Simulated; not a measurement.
`BC[SiH2]S[SiH3]` + `CO[AsH2]` → `CO[AsH][SiH3]` + `BC[SiH2]S`  (ligand exchange at the Si–S bond)

Gas-phase electronic energies from the program, PBE0-D4/def2-TZVP geometries. CBS: MP2 limit from def2 TZ/QZ plus the TZ coupled-cluster correction, frozen cores. DFT in def2-TZVPP. B3LYP here is the variant with VWN-RPA as its local correlation; programs differ in this. For As outer-core shells are correlated without core-valence functions, which leaves a few kJ/mol of doubt a bond. Scalar relativity is left out up to krypton. Each species was taken in one conformer, which may not be the lowest.

CCSD(T)/CBS gives +0.49 eV.

**Question.** Another level gave +0.45 eV. Which?
A. ωB97M-V/def2-TZVPP
B. B3LYP/def2-TZVPP
C. PBE/def2-TZVPP
D. PBE-D4/def2-TZVPP

**Answer.** D. PBE-D4 0.45, PBE 0.38, B3LYP 0.33, ωB97M-V 0.52 eV.

Largest T1 diagnostic among the species: 0.012.

From PBE to PBE0 (25 % exact exchange), in def2-TZVPP and without D4, ΔE moves by +0.04 eV. The D4 term adds +0.13 eV with B3LYP and +0.07 eV with PBE0; it sums over pairs of atoms, weighted by their polarisabilities, and B3LYP, whose exchange is more repulsive, gets the larger term.

CCSD(T)/CBS has its own doubt, a few kJ/mol and more with outer-core shells, so smaller differences from it don't rank the levels.

Wall-clock times of runs on species here (8 to 14 atoms): PBE-D4/def2-TZVPP single point (4 runs), 2 to 5.5 s each on 2 to 4 threads; CCSD(T)/def2-TZVPP single point (4 runs), 6 s to 17 min each on 2 to 4 threads, plus one NVIDIA H100 GPU for one of the runs. The processor was Arm Neoverse V1 (where recorded). Some hosts and some GPUs were shared, so the times are rough. The program was a development build.
